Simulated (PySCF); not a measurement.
RuCp(CO)2(NCO), C8H5NO3Ru (singlet state).
Structure used (PBE0-D3(BJ)/def2-SVP), in Å, numbered top down from 1:
```xyz
18
C8H5NO3Ru angstrom
Ru    -0.0014    0.1364   -0.4115
C      1.1678   -0.4584    1.4253
C     -0.2029   -0.7130    1.6941
C     -0.9267    0.5037    1.6175
C      0.0141    1.5442    1.2957
C      1.3012    0.9522    1.1797
H      1.9694   -1.1942    1.4247
H     -0.6439   -1.6971    1.8459
H     -1.9945    0.6281    1.7862
H     -0.2119    2.6049    1.1967
H      2.2302    1.4820    0.9736
C      1.3084    0.0967   -1.7327
O      2.1414    0.0890   -2.5153
C     -1.1203    1.1464   -1.5059
O     -1.8090    1.7975   -2.1447
N     -0.8123   -1.5935   -1.0988
C     -1.0826   -2.2833   -2.0409
O     -1.3834   -3.0247   -2.9118
```

Computed at PBE0/pcSseg-1 (def2-TZVP on Ru) (PySCF, non-relativistic but for the core potentials past Kr), with Q(17O) = −0.0256 b, Q(14N) = 0.02044 b: O13, 17O (I = 5/2): χzz = -1.086 MHz, η = 0.718; N16, 14N (I = 1): χzz = 2.043 MHz, η = 0.211; O18, 17O (I = 5/2): χzz = -5.210 MHz, η = 0.391.

Problem. Find the zero-field quadrupole resonance frequencies of 17O at O13.

Solution. From the eigenvalues of H = χ/[4I(2I − 1)] × [3Iz² − I(I + 1) + η(Ix² − Iy²)], steps between neighbouring levels, labelled as for η = 0: ±1/2↔±3/2 0.236 MHz, ±3/2↔±5/2 0.301 MHz (oxygen bonded to C).

Problem. Find the zero-field quadrupole resonance frequencies of 14N at N16.

Solution. From ν± = (3/4)|χ|(1 ± η/3) and ν0 = |χ|η/2: ν+ 1.640 MHz, ν− 1.425 MHz, ν0 0.215 MHz (nitrogen bonded to C and Ru).

Problem. Where would the pure quadrupole (NQR) lines of 17O at O18 fall for the rigid, isolated species?

Solution. From the eigenvalues of H = χ/[4I(2I − 1)] × [3Iz² − I(I + 1) + η(Ix² − Iy²)], steps between neighbouring levels, labelled as for η = 0: ±1/2↔±3/2 0.902 MHz, ±3/2↔±5/2 1.519 MHz (oxygen bonded to C).

In a crystal, neighbours and librations shift these lines. Atoms past krypton carry effective core potentials; spin–orbit coupling is left out. The small basis limits the accuracy of the gradients.

Run time: the PBE0/pcSseg-1 Ru:def2-TZVP NMR shielding run behind this (18 atoms in its input) took 5.9 min (wall time) on one thread of Intel Xeon at 2.5 GHz, with a peak memory of 1.5 GiB. The host was shared, so the time is rough.
